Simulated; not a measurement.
Relaxations of different proposals for one formula. C2H5AlO, drawn as C=[CH][AlH][OH]. Multiplicity 1 throughout.

Start A:

```xyz
9

C     -1.3786    -0.7676    -0.0732
C     -0.8190     0.4299     0.0982
Al     1.0735     0.7585    -0.3563
O      2.3960    -0.2004     0.4784
H     -0.8068    -1.6010    -0.4697
H     -2.4213    -0.9209     0.1848
H     -1.4072     1.2507     0.4955
H      1.4522     1.8536    -1.4548
H      1.9113    -0.8026     1.0971
```
Charge 0, spin multiplicity 1.

The numbers are results of PBE0/def2-TZVP, restricted, not measurements.

|  | start | first stationary point | final structure | point group; torsions C1-C2-Al3-O4, C2-Al3-O4-H9 (°) | ΔE (kcal/mol) |
|---|---|---|---|---|---|
| A | torsions set: C1-C2-Al3-O4 = -60 deg, C2-Al3-O4-H9 = 0 deg | minimum | same bonds | Cs; 0, 0 | 1.2 |
| B | torsions set: C1-C2-Al3-O4 = -120 deg, C2-Al3-O4-H9 = 0 deg | minimum | same bonds | Cs; 180, 0 | 0.4 |
| C | torsions set: C1-C2-Al3-O4 = 60 deg, C2-Al3-O4-H9 = -60 deg | minimum | same bonds | Cs; 0, 0 | 1.2 |
| D | torsions set: C1-C2-Al3-O4 = 180 deg, C2-Al3-O4-H9 = 60 deg | minimum | same bonds | Cs; -180, 0 | 0.4 |
| E | force-field geometry of the drawing | minimum | same bonds | Cs; 0, -180 | 0.6 |
| F | flat 2D drawing with 0.05 A of noise | minimum | same bonds | Cs; 0, -180 | 0.6 |
| G | torsions set: C1-C2-Al3-O4 = 120 deg, C2-Al3-O4-H9 = 180 deg | minimum | same bonds | Cs; 180, 180 | 0.0 |

ΔE is the electronic energy of the final structure above the lowest one found. Bonds are judged by distance (1.2 times the sum of covalent radii, 1.32 for bridging hydrogen, 1.5 where pieces are held stiffly; atoms across a flat four-ring of two O, N, S or halogen bridges, and doubly bridged s-block atoms, are not joined). A few starts can't show that the lowest structure is among them.
The multiplicity was held at 1; other spin states were not compared, and one may lie lower.
